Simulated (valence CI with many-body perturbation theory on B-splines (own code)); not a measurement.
## Forbidden lines of Fr VI

Level of theory: relativistic CI+MBPT: four valence electrons over a frozen Dirac-Fock core [Xe] 4f14 5d10, a basis of 11 s, 11 p, 9 d, 7 f, 5 g, 2 h, 1 i functions for each j, with the one-electron correlation potential Σ1 (screened to all orders), the two-electron term Σ2, the three-electron term Σ3, Breit, model QED; selected single and double excitations, second order for the rest, scaled by the run's own slope (own B-spline code, finite nucleus).

Against measured spectra of neutral and singly charged lanthanides and actinides this method errs by a few hundred cm⁻¹ within a configuration and by up to about 5,000 between configurations. No measured levels were compared; by estimate levels hold to about 250 cm⁻¹ or 0.2 % of their energy and the worst to 1 %, as in measured heavy ions of charge 2 to 7; those with d or f electrons hold less well. Core correlation moves these levels by up to 16000 cm⁻¹, and in measured spectra 5 to 20 % of such shifts remained as error; rates that hang on mixing are uncertain with them. The list stops below the first excitations out of the core.

Lines 1 to 17 of 17 in falling wavelength, among levels below 39.876 eV, chosen from the decays that carry over 1 % of a level's rate. Wavelengths and rates use the calculated energies, so an error of 400 cm⁻¹ moves a line at 1705 nm by 6.8 % and its rate by three times that or more. Electric multipoles are in the length gauge, E1 and E2 with the static RPA response of the core. S is in atomic units (e²a₀⁴ for E2 and M2, e²a₀⁶ for E3), for M1 in squared Bohr magnetons. Weak lines are less certain than strong ones. Lines between different terms over intervals too small for the method are left out, as are lines whose strength nearly cancels.

Levels are named by their leading jj configuration (3d3/2^4 stands for four electrons in 3d with j = 3/2), which in mixed levels can hold well under half, so a name can repeat and another be missing.

```
λ vac (nm)                   Upper                   Lower  Type   A (s⁻¹)  S (a.u.)
      1705  (6s^2 6p1/2 6p3/2) J=2  (6s^2 6p1/2 6p3/2) J=1    M1  1.15e+00  1.05e+00
     232.2  (6s^2 6p1/2 6p3/2) J=1      (6s^2 6p1/2^2) J=0    M1  1.07e+03  1.50e+00
     220.5  (5f7/2 6s^2 6p3/2) J=5  (5f7/2 6s^2 6p1/2) J=4    M1  9.82e+02  4.29e+00
     220.5  (5f7/2 6s^2 6p3/2) J=5  (5f7/2 6s^2 6p1/2) J=4    E2  2.37e+01  1.22e+01
     211.6  (5f7/2 6s^2 6p3/2) J=5  (5f7/2 6s^2 6p1/2) J=3    E2  4.63e+01  1.93e+01
     207.4      (6s^2 6p3/2^2) J=2  (6s^2 6p1/2 6p3/2) J=2    M1  1.08e+03  1.79e+00
     207.4      (6s^2 6p3/2^2) J=2  (6s^2 6p1/2 6p3/2) J=2    E2  1.29e+02  2.21e+01
     204.4  (6s^2 6p1/2 6p3/2) J=2      (6s^2 6p1/2^2) J=0    E2  6.05e+01  9.64e+00
     184.9      (6s^2 6p3/2^2) J=2  (6s^2 6p1/2 6p3/2) J=1    M1  1.20e+03  1.41e+00
     184.9      (6s^2 6p3/2^2) J=2  (6s^2 6p1/2 6p3/2) J=1    E2  7.71e+01  7.44e+00
     157.9      (6s^2 6p3/2^2) J=0  (6s^2 6p1/2 6p3/2) J=2    E2  5.87e+02  5.15e+00
     144.5      (6s^2 6p3/2^2) J=0  (6s^2 6p1/2 6p3/2) J=1    M1  4.09e+03  4.58e-01
     67.47  (5f5/2 6s^2 6p1/2) J=3  (6s^2 6p1/2 6p3/2) J=2    E2  6.74e+03  5.89e+00
     64.09  (5f7/2 6s^2 6p1/2) J=4  (6s^2 6p1/2 6p3/2) J=2    E2  2.91e+04  2.52e+01
     60.86  (5f5/2 6s^2 6p3/2) J=4      (6s^2 6p3/2^2) J=2    E2  4.82e+04  3.24e+01
     48.63  (5f5/2 6s^2 6p1/2) J=2      (6s^2 6p1/2^2) J=0    E2  1.21e+05  1.46e+01
     47.06  (5f5/2 6s^2 6p3/2) J=4  (6s^2 6p1/2 6p3/2) J=2    E2  6.24e+04  1.16e+01
```

The run behind this took 8.2 min of wall time on one thread of Intel Xeon at 2.3 GHz. The host was shared with other jobs, which can slow a run.
